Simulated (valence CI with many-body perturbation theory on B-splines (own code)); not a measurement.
Fl⁹⁺: E2, M1 decay

Level of theory: valence CI with perturbative core correlation (CI+MBPT): five valence electrons over a frozen Dirac-Fock core [Rn] 5f14, radial functions for each j: 7 s, 7 p, 8 d, 6 f, 4 g, 1 h, with the one-electron correlation potential Σ1 (screened to all orders), the two-electron term Σ2, the three-electron term Σ3, Breit, model QED; selected single and double excitations, second order for the rest, scaled by the run's own slope (own B-spline code, finite nucleus).

No measured levels were compared; by estimate terms of the open shell hold to 2 to 4 % of their energy, and close levels can change places. Core correlation moves these levels by up to 16000 cm⁻¹, and in measured spectra 5 to 20 % of such shifts remained as error; rates that hang on mixing are uncertain with them. Among the levels kept, up to 850 cm⁻¹ of a level comes from second order outside the variational space, and about a tenth of that is noise between levels of different J, which matters for small intervals. Only levels of the ground parity were solved; by the run's estimate the other parity begins above the list, which can be wrong where configurations are misplaced. The start configuration was taken from a lighter ion of the sequence.

Lines 51 to 100 of 120 in falling wavelength, among levels below 193400 cm⁻¹, chosen from the decays that carry over 1 % of a level's rate. Wavelengths and rates use the calculated energies, so an error of 2000 cm⁻¹ moves a line at 223.4 nm by 4.5 % and its rate by three times that or more. Electric multipoles are in the length gauge, E1 and E2 with the static RPA response of the core. Weak lines are less certain than strong ones. Lines between different terms over intervals too small for the method are left out, as are lines whose strength nearly cancels.

Levels are named by their leading jj configuration (3d3/2^4 stands for four electrons in 3d with j = 3/2), which in mixed levels can hold well under half, so a name can repeat and another be missing. Letters in brackets count levels of one name in rising energy.

| λ vac (nm) | Upper | Lower | Type | A (s⁻¹) | Branch % |
| --- | --- | --- | --- | --- | --- |
| 223.4 | (6d3/2^2 6d5/2^3) J=5/2 [a] | (6d3/2^3 6d5/2^2) J=5/2 [a] | M1 | 3.07e+03 | 91.0 |
| 223.0 | (6d3/2^3 6d5/2^2) J=7/2 [a] | (6d3/2^4 6d5/2) J=5/2 | M1 | 7.19e+02 | 96.8 |
| 218.4 | (6d3/2^2 6d5/2^3) J=13/2 | (6d3/2^3 6d5/2^2) J=11/2 | M1 | 2.58e+02 | 98.5 |
| 218.2 | (6d3/2^3 6d5/2^2) J=3/2 [a] | (6d3/2^4 6d5/2) J=5/2 | M1 | 1.78e+03 | 100.0 |
| 217.5 | (6d3/2^2 6d5/2^3) J=3/2 [b] | (6d3/2^3 6d5/2^2) J=7/2 [b] | E2 | 1.34e+01 | 1.2 |
| 213.6 | (6d3/2^2 6d5/2^3) J=3/2 [a] | (6d3/2^3 6d5/2^2) J=3/2 [a] | M1 | 1.52e+03 | 43.9 |
| 210.0 | (6d3/2^2 6d5/2^3) J=5/2 [b] | (6d3/2^3 6d5/2^2) J=3/2 [a] | M1 | 2.64e+02 | 14.8 |
| 207.6 | (6d3/2^2 6d5/2^3) J=7/2 [b] | (6d3/2^3 6d5/2^2) J=5/2 [b] | M1 | 1.45e+01 | 2.2 |
| 205.8 | (6d3/2^2 6d5/2^3) J=5/2 [b] | (6d3/2^3 6d5/2^2) J=7/2 [a] | M1 | 5.37e+02 | 30.2 |
| 201.5 | (6d3/2^2 6d5/2^3) J=7/2 [b] | (6d3/2^3 6d5/2^2) J=9/2 | M1 | 4.26e+02 | 65.1 |
| 200.8 | (6d3/2^2 6d5/2^3) J=9/2 [b] | (6d3/2^3 6d5/2^2) J=9/2 | M1 | 1.41e+03 | 55.5 |
| 200.7 | (6d3/2^2 6d5/2^3) J=5/2 [c] | (6d3/2^3 6d5/2^2) J=5/2 [b] | M1 | 6.00e+01 | 2.5 |
| 200.2 | (6d3/2^4 7s) J=1/2 | (6d3/2^3 6d5/2^2) J=1/2 | M1 | 3.09e+01 | 1.0 |
| 197.6 | (6d3/2^2 6d5/2^3) J=7/2 [c] | (6d3/2^3 6d5/2^2) J=7/2 [b] | M1 | 5.92e+02 | 42.8 |
| 196.1 | (6d3/2^2 6d5/2^3) J=3/2 [b] | (6d3/2^3 6d5/2^2) J=1/2 | M1 | 1.95e+02 | 18.0 |
| 193.4 | (6d3/2^3 6d5/2^2) J=9/2 | (6d3/2^4 6d5/2) J=5/2 | E2 | 2.68e+00 | 39.4 |
| 192.1 | (6d3/2 6d5/2^4) J=5/2 [a] | (6d3/2^2 6d5/2^3) J=5/2 [a] | M1 | 2.95e+03 | 59.4 |
| 191.4 | (6d3/2^2 6d5/2^3) J=3/2 [b] | (6d3/2^3 6d5/2^2) J=5/2 [b] | M1 | 3.04e+02 | 28.1 |
| 190.6 | (6d3/2^2 6d5/2^3) J=7/2 [a] | (6d3/2^3 6d5/2^2) J=5/2 [a] | M1 | 4.05e+02 | 23.7 |
| 188.4 | (6d3/2^2 6d5/2^3) J=9/2 [b] | (6d3/2^3 6d5/2^2) J=11/2 | M1 | 4.55e+02 | 17.9 |
| 188.1 | (6d3/2^3 6d5/2^2) J=5/2 [b] | (6d3/2^4 6d5/2) J=5/2 | M1 | 2.35e+01 | 16.6 |
| 188.1 | (6d3/2^3 6d5/2^2) J=5/2 [b] | (6d3/2^4 6d5/2) J=5/2 | E2 | 1.48e+01 | 10.4 |
| 186.8 | (6d3/2^2 6d5/2^3) J=3/2 [c] | (6d3/2^2 6d5/2^3) J=5/2 [a] | M1 | 1.85e+01 | 1.4 |
| 183.7 | (6d3/2^2 6d5/2^3) J=1/2 [b] | (6d3/2^3 6d5/2^2) J=1/2 | M1 | 7.38e+02 | 35.8 |
| 177.0 | (6d3/2^2 6d5/2^3) J=7/2 [b] | (6d3/2^3 6d5/2^2) J=7/2 [a] | M1 | 2.24e+01 | 3.4 |
| 176.5 | (6d3/2^2 6d5/2^3) J=9/2 [b] | (6d3/2^3 6d5/2^2) J=7/2 [a] | M1 | 4.62e+02 | 18.2 |
| 175.8 | (6d3/2^2 6d5/2^3) J=7/2 [c] | (6d3/2^3 6d5/2^2) J=5/2 [b] | M1 | 2.89e+02 | 20.9 |
| 175.5 | (6d3/2 6d5/2^4) J=5/2 [a] | (6d3/2^3 6d5/2^2) J=3/2 [b] | M1 | 1.38e+02 | 2.8 |
| 175.0 | (6d3/2^2 6d5/2^3) J=5/2 [c] | (6d3/2^3 6d5/2^2) J=3/2 [a] | M1 | 3.49e+02 | 14.6 |
| 172.3 | (6d3/2^2 6d5/2^3) J=5/2 [d] | (6d3/2^2 6d5/2^3) J=5/2 [a] | M1 | 1.56e+03 | 47.9 |
| 172.0 | (6d3/2^2 6d5/2^3) J=5/2 [c] | (6d3/2^3 6d5/2^2) J=7/2 [a] | M1 | 9.95e+02 | 41.6 |
| 171.4 | (6d3/2^2 6d5/2^3) J=7/2 [c] | (6d3/2^3 6d5/2^2) J=9/2 | M1 | 4.42e+02 | 31.9 |
| 171.1 | (6d3/2^2 6d5/2^3) J=3/2 [c] | (6d3/2^3 6d5/2^2) J=3/2 [b] | M1 | 2.94e+02 | 21.9 |
| 168.8 | (6d3/2^2 6d5/2^3) J=9/2 [c] | (6d3/2^3 6d5/2^2) J=7/2 [b] | M1 | 5.41e+02 | 61.5 |
| 168.2 | (6d3/2^3 6d5/2^2) J=7/2 [b] | (6d3/2^4 6d5/2) J=5/2 | M1 | 3.38e+01 | 77.3 |
| 167.8 | (6d3/2^2 6d5/2^3) J=3/2 [b] | (6d3/2^3 6d5/2^2) J=3/2 [a] | M1 | 4.19e+02 | 38.8 |
| 165.5 | (6d3/2^2 6d5/2^3) J=3/2 [a] | (6d3/2^3 6d5/2^2) J=5/2 [a] | M1 | 1.14e+03 | 32.9 |
| 158.8 | (6d3/2^2 6d5/2^3) J=5/2 [d] | (6d3/2^3 6d5/2^2) J=3/2 [b] | M1 | 3.92e+02 | 12.0 |
| 158.6 | (6d3/2^2 6d5/2^3) J=1/2 [b] | (6d3/2^3 6d5/2^2) J=3/2 [a] | M1 | 1.22e+03 | 59.4 |
| 149.3 | (6d3/2^2 6d5/2^3) J=9/2 [c] | (6d3/2^3 6d5/2^2) J=9/2 | E2 | 1.33e+01 | 1.5 |
| 144.7 | (6d3/2^2 6d5/2^3) J=7/2 [b] | (6d3/2^3 6d5/2^2) J=5/2 [a] | M1 | 1.16e+01 | 1.8 |
| 143.7 | (6d3/2 6d5/2^4) J=5/2 [a] | (6d3/2^3 6d5/2^2) J=7/2 [b] | M1 | 6.13e+01 | 1.2 |
| 142.3 | (6d3/2^2 6d5/2^3) J=9/2 [c] | (6d3/2^3 6d5/2^2) J=11/2 | M1 | 1.61e+02 | 18.3 |
| 140.7 | (6d3/2^2 6d5/2^3) J=3/2 [c] | (6d3/2^3 6d5/2^2) J=7/2 [b] | E2 | 5.33e+01 | 4.0 |
| 138.8 | (6d3/2^3 6d5/2^2) J=3/2 [b] | (6d3/2^4 6d5/2) J=5/2 | M1 | 2.16e+02 | 63.7 |
| 138.8 | (6d3/2^3 6d5/2^2) J=3/2 [b] | (6d3/2^4 6d5/2) J=5/2 | E2 | 2.20e+01 | 6.5 |
| 136.6 | (6d3/2^2 6d5/2^3) J=3/2 [b] | (6d3/2^3 6d5/2^2) J=5/2 [a] | M1 | 9.05e+01 | 8.4 |
| 135.4 | (6d3/2^2 6d5/2^3) J=9/2 [c] | (6d3/2^3 6d5/2^2) J=7/2 [a] | M1 | 5.58e+01 | 6.3 |
| 132.3 | (6d3/2^2 6d5/2^3) J=5/2 [d] | (6d3/2^3 6d5/2^2) J=7/2 [b] | M1 | 1.03e+02 | 3.2 |
| 131.8 | (6d3/2 6d5/2^4) J=5/2 [a] | (6d3/2^3 6d5/2^2) J=5/2 [b] | M1 | 1.26e+02 | 2.5 |

The calculation behind this needed 11 min (wall time) on one thread of Intel Xeon at 2.3 GHz. The host was shared with other jobs.
